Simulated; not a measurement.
A set of 12 reactions (group exchange), with CCSD(T)/CBS values in kJ/mol:

| reaction | ΔE |
| --- | --- |
| `CB(C)OC=O` + `NC[SeH]` → `CB(C)[SeH]` + `NCOC=O` | 22.6 |
| `FB(Cl)O[SiH3]` + `CCC(C)CO` → `OCB(F)O[SiH3]` + `CCC(C)Cl` | 87.7 |
| `CC(=N)[SeH]` + `[SnH4]` → `[SeH][SnH3]` + `CC=N` | -101.4 |
| `C=C(F)B(O)F` + `CSS` → `CSB(O)F` + `C=C(F)S` | -26.0 |
| `C[Si](F)(S)Cl` + `CC(C)(F)C=O` → `C[Si](S)(Cl)C=O` + `CC(C)(F)F` | 187.0 |
| `C=C([SeH])B[SiH3]` + `CCN` → `CB[SiH3]` + `C=C([SeH])CN` | 5.7 |
| `C[N](C)[Ge]([F])([F])[F]` + `CC(C)(C)CO` → `C[C](C)(C)[Ge]([F])([F])[F]` + `CN(C)CO` | 17.9 |
| `FCOB[SiH3]` + `C[O][AlH2]` → `C[O][AlH][CH2]F` + `OB[SiH3]` | -34.7 |
| `B[O][GeH3]` + `CC1C=N1` → `BC1(C)C=N1` + `[OH][GeH3]` | 128.1 |
| `C[SiH](O)[GaH2]` + `O[SiH3]` → `C[SiH](O)[SiH2]O` + `[GaH3]` | 16.2 |
| `C=[N][SbH][OH]` + `CC(O)(F)F` → `C=[N][SbH2]` + `OCC(O)(F)F` | 123.3 |
| `C[SiH2]C(F)Br` + `F[SiH2][SeH]` → `C[SiH2][SiH2][SeH]` + `FC(F)Br` | 178.9 |

Gas-phase electronic energies from the program, PBE0-D4/def2-TZVP geometries. CCSD(T)/CBS adds triple-zeta CCSD(T) − MP2 to the extrapolated MP2 energy (def2 sets, frozen cores). This one scheme is used for every species. Functionals use def2-TZVPP. B3LYP here is the variant with VWN-RPA as its local correlation; programs differ in this. Elements past krypton have def2 core potentials. For Br, Ga, Ge, Sb, Se, Sn outer-core shells are correlated without core-valence functions, which leaves a few kJ/mol of doubt a bond. Scalar relativity is left out up to krypton. One conformer a species, not always the lowest.

Give the mean, mean absolute and largest difference (level minus CCSD(T)/CBS, kJ/mol) for: PBE-D4, PBE0-D4, B3LYP-D4, ωB97X-V, ωB97M-V, B2PLYP, PBE, PBE0, SCS-MP2/def2-TZVPP, CCSD/def2-TZVPP, CCSD(T)/def2-TZVPP, MP2/def2-QZVPP, HF/CBS(def2), MP2/CBS(def2). (Estimate.)

The program gave:
| level | mean | mean absolute | largest |
| --- | --- | --- | --- |
| PBE-D4 | -7.3 | 10.2 | -35.1 |
| PBE0-D4 | -5.8 | 7.5 | -29.3 |
| B3LYP-D4 | -1.8 | 4.8 | -11.8 |
| ωB97X-V | -2.6 | 5.7 | -14.9 |
| ωB97M-V | -1.6 | 3.7 | -8.4 |
| B2PLYP | 0.1 | 2.0 | 7.2 |
| PBE | -7.2 | 9.7 | -34.2 |
| PBE0 | -5.6 | 6.8 | -28.2 |
| SCS-MP2/def2-TZVPP | 2.3 | 4.0 | 10.0 |
| CCSD/def2-TZVPP | 0.5 | 4.5 | -12.9 |
| CCSD(T)/def2-TZVPP | 0.0 | 4.7 | 11.9 |
| MP2/def2-QZVPP | 2.1 | 4.4 | 9.8 |
| HF/CBS(def2) | 3.5 | 8.7 | 18.2 |
| MP2/CBS(def2) | 1.8 | 4.4 | 12.3 |

The largest T1 diagnostic in the set is 0.015, for `C=[N][SbH][OH]` (customary mark 0.02).

CCSD(T)/CBS is a level of theory with its own doubt, and the functionals carry their triple-zeta basis error, so these figures describe this set and don't rank the functionals.

Wall times of runs on species here (4 to 18 atoms): PBE-D4/def2-TZVPP single point (48 runs), 0.4 to 13 s each on 2 to 4 threads, plus one NVIDIA H100 GPU for 4 of the runs; wB97X-V/def2-TZVPP single point (48 runs), 1 to 18 s each on 2 to 4 threads, plus one NVIDIA H100 GPU for 4 of the runs; CCSD(T)/def2-QZVPP single point (4 runs), 3.9 to 29 s each on 2 to 4 threads, plus one NVIDIA H100 GPU for 2 of the runs; PBE0-D4/def2-TZVP vibrational analysis (36 runs), 11 s to 4.6 min each on 2 to 4 threads, plus one NVIDIA H100 GPU for one of the runs. They ran on various AMD EPYC, Arm Neoverse and Intel Xeon processors (where recorded). Some hosts and some GPUs were shared, so the times are rough. The program was a development build.
